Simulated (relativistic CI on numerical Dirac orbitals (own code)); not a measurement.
**Calculated levels, Np LXVII**

Computed by Dirac-Coulomb-Breit CI, KLI orbitals optimised for each configuration, QED by a radiative potential, unscaled Slater integrals (own radial code, finite nucleus).

CI space (outside the closed core [Ne]): 3s2 3p6 3d9, 3s2 3p5 3d10, 3s 3p6 3d10, 3s2 3p6 3d8 4s, 3s2 3p6 3d8 4p, 3s2 3p4 3d10 4s, 3s2 3p6 3d8 4d, 3s2 3p5 3d9 4s, 3s2 3p4 3d10 4p, 3s2 3p6 3d8 4f, 3s2 3p4 3d10 4d, 3s2 3p5 3d9 4p, 3s 3p5 3d10 4s, 3s2 3p6 3d7 4s2, 3s2 3p5 3d9 4d, 3s 3p5 3d10 4p, 3s2 3p6 3d7 4s 4p, 3s 3p6 3d9 4s, 3s2 3p5 3d9 4f, 3s2 3p6 3d8 5s, 3s 3p5 3d10 4d, 3s2 3p6 3d7 4s 4d, 3s2 3p6 3d7 4p2, 3s2 3p5 3d8 4s2, 3s2 3p6 3d8 5p, 3p6 3d10 4s, 3s2 3p6 3d7 4p 4d, 3s 3p6 3d9 4p, 3s2 3p6 3d8 5d, 3s2 3p5 3d8 4s 4p, 3s2 3p6 3d8 5f, 3p6 3d10 4p, 3s2 3p6 3d8 5g, 3s2 3p6 3d7 4d2, 3s 3p6 3d9 4d, 3s2 3p5 3d8 4s 4d. Levels of other configurations are missing.

The lowest level is 3s2 3p6 3d9 2D_5/2, with 100 % of that term; Hund's rules for 3s2 3p6 3d9 give 2D with J = 5/2, in agreement.

```csv
No.,Configuration,Term,J,E (eV),%,jj configuration (%)
1,3s2 3p6 3d9,2D,5/2,0.00,100,3d5/2^5 (100)
2,3s2 3p6 3d9,2D,3/2,199.65,100,3d3/2^3 3d5/2^6 (100)
3,3s2 3p5 3d10,2P°,3/2,724.90,100,3p3/2^3 (100)
4,3s2 3p5 3d10,2P°,1/2,1710.19,100,3p1/2 3p3/2^4 (100)
5,3s 3p6 3d10,2S,1/2,2060.83,100,3s (100)
6,3d8(3F) 4s,4F,9/2,2814.33,84,3d5/2^4 4s (100)
7,3d8(3F) 4s,2F,7/2,2818.62,61,3d5/2^4 4s (100)
8,3d8(1D) 4s,2D,5/2,2827.77,48,3d5/2^4 4s (100)
9,3d8(1D) 4s,2D,3/2,2830.00,49,3d5/2^4 4s (100)
10,3d8(1S) 4s,2S,1/2,2856.95,55,3d5/2^4 4s (100)
11,3d8(3F) 4p,4D°,7/2,2959.91,45,3d5/2^4 4p1/2 (100)
12,3d8(3F) 4p,2G°,9/2,2961.80,41,3d5/2^4 4p1/2 (100)
13,3d8(1D) 4p,2P°,3/2,2972.76,30,3d5/2^4 4p1/2 (100)
14,3d8(1D) 4p,2F°,5/2,2973.77,39,3d5/2^4 4p1/2 (100)
15,3d8(1S) 4p,2P°,1/2,3001.58,65,3d5/2^4 4p1/2 (99)
16,3d8(3F) 4s,4F,7/2,3013.39,76,3d3/2^3 3d5/2^5 4s (100)
17,3d8(3F) 4s,4F,5/2,3014.64,63,3d3/2^3 3d5/2^5 4s (100)
18,3d8(3P) 4s,4P,5/2,3026.60,49,3d3/2^3 3d5/2^5 4s (100)
19,3d8(3P) 4s,4P,3/2,3027.80,29,3d3/2^3 3d5/2^5 4s (100)
20,3d8(1G) 4s,2G,9/2,3032.50,84,3d3/2^3 3d5/2^5 4s (100)
21,3d8(1G) 4s,2G,7/2,3033.66,83,3d3/2^3 3d5/2^5 4s (100)
22,3d8(3P) 4s,4P,3/2,3034.24,63,3d3/2^3 3d5/2^5 4s (100)
23,3d8(3P) 4s,2P,1/2,3037.07,67,3d3/2^3 3d5/2^5 4s (100)
24,3d8(3F) 4p,4G°,7/2,3158.79,55,3d3/2^3 3d5/2^5 4p1/2 (100)
25,3d8(3F) 4p,4F°,5/2,3159.98,38,3d3/2^3 3d5/2^5 4p1/2 (100)
26,3s2 3p6 3d8 4p,2D°,3/2,3171.63,25,3d3/2^3 3d5/2^5 4p1/2 (100)
27,3d8(3P) 4p,2D°,5/2,3173.65,28,3d3/2^3 3d5/2^5 4p1/2 (100)
28,3d8(1G) 4p,2H°,9/2,3177.19,63,3d3/2^3 3d5/2^5 4p1/2 (100)
29,3d8(3P) 4p,4P°,1/2,3177.73,52,3d3/2^3 3d5/2^5 4p1/2 (100)
30,3d8(1G) 4p,2F°,7/2,3180.67,53,3d3/2^3 3d5/2^5 4p1/2 (100)
31,3d8(3P) 4p,4D°,3/2,3182.77,43,3d3/2^3 3d5/2^5 4p1/2 (100)
32,3d8(3F) 4s,4F,3/2,3220.41,63,3d3/2^2 3d5/2^6 4s (100)
33,3d8(3F) 4s,2F,5/2,3222.18,37,3d3/2^2 3d5/2^6 4s (100)
34,3d8(1S) 4s,2S,1/2,3254.63,45,3d3/2^2 3d5/2^6 4s (100)
35,3d8(3F) 4p,4G°,11/2,3314.10,83,3d5/2^4 4p3/2 (100)
36,3d8(3F) 4p,4F°,9/2,3318.42,57,3d5/2^4 4p3/2 (99)
37,3d8(3F) 4p,2D°,5/2,3318.68,59,3d5/2^4 4p3/2 (99)
38,3d8(3F) 4p,2F°,7/2,3318.78,54,3d5/2^4 4p3/2 (99)
39,3d8(1D) 4p,2D°,5/2,3327.51,56,3d5/2^4 4p3/2 (99)
40,3d8(1D) 4p,2F°,7/2,3331.58,47,3d5/2^4 4p3/2 (100)
41,3d8(1D) 4p,2P°,1/2,3332.02,60,3d5/2^4 4p3/2 (99)
42,3d8(3P) 4p,2P°,3/2,3333.24,52,3d5/2^4 4p3/2 (99)
43,3d8(1S) 4p,2P°,3/2,3359.12,55,3d5/2^4 4p3/2 (99)
44,3d8(3F) 4p,4G°,5/2,3365.41,47,3d3/2^2 3d5/2^6 4p1/2 (100)
45,3d8(3F) 4p,2D°,3/2,3372.06,41,3d3/2^2 3d5/2^6 4p1/2 (100)
```

Energies count from the lowest computed level; ° marks odd parity. Percentages are summed over parent terms; the parents shown are those of the largest component, closed shells are left out there. Filled j subshells are mostly left out of the jj labels.

The mean weight of the leading LS term, summed over parents, in these 45 levels is 59 %, and that of the leading jj configuration (from the same eigenvectors) 100 %, so the LS labels are nominal.

At this charge energies of transitions that change n are usually good to better than 1 %, and those within a shell (Δn = 0) to a few per cent.

LS names give the leading component of a level, which can be under half, so a name can repeat, a term be missing and a line seem to break the LS rules.

Time and hardware: the calculation behind this took 4.4 s (wall time) on one thread (processor not recorded).
